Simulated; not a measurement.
(1) Predict a relaxed structure of W(CtBu)Me3 (C₈H₁₈W), charge 0, singlet, at PBE-D4/def2-SVP.

Answers

(1) 
```xyz
27

W     0.373    0.383    1.592
C    -0.019   -0.022   -0.084
C    -0.354   -0.359   -1.499
C    -0.264   -1.890   -1.693
C    -1.790    0.124   -1.810
C     0.649    0.347   -2.441
H     0.757   -2.257   -1.469
H    -0.511   -2.164   -2.740
H    -0.972   -2.415   -1.021
H    -2.062   -0.117   -2.860
H    -1.877    1.220   -1.671
H    -2.525   -0.366   -1.140
H     1.687    0.019   -2.230
H     0.604    1.447   -2.313
H     0.418    0.110   -3.501
C     2.406   -0.193    1.726
H     2.796    0.026    2.749
H     3.038    0.338    0.981
H     2.522   -1.282    1.528
C    -0.988   -0.826    2.673
H    -0.856   -0.660    3.770
H    -0.820   -1.905    2.455
H    -2.043   -0.605    2.402
C     0.006    2.468    1.643
H    -1.040    2.714    1.357
H     0.669    3.003    0.927
H     0.199    2.863    2.670
```
The metal has 4 neighbours: C 1.77 Å, C 2.12 Å, C 2.12 Å, C 2.12 Å. This is one stationary point.

In the def2 sets W takes a core potential; there is no spin–orbit coupling. The restricted singlet is unstable towards broken spin symmetry in Hartree–Fock (as tested in another run); at PBE-D4/def2-SVP this wasn't settled. The relaxation made no stability test and no search for a lower SCF solution.

Time and hardware: the PBE-D4/def2-SVP relaxation behind this (27 atoms in its input) took 18 s (wall time) on 4 threads of Arm Neoverse V2. Launch command: `dft run in.yaml --threads 4 --pin off --events-out ev --progress --plain --max-ram 6963MiB`. The host was shared with other jobs. The program was a development build.
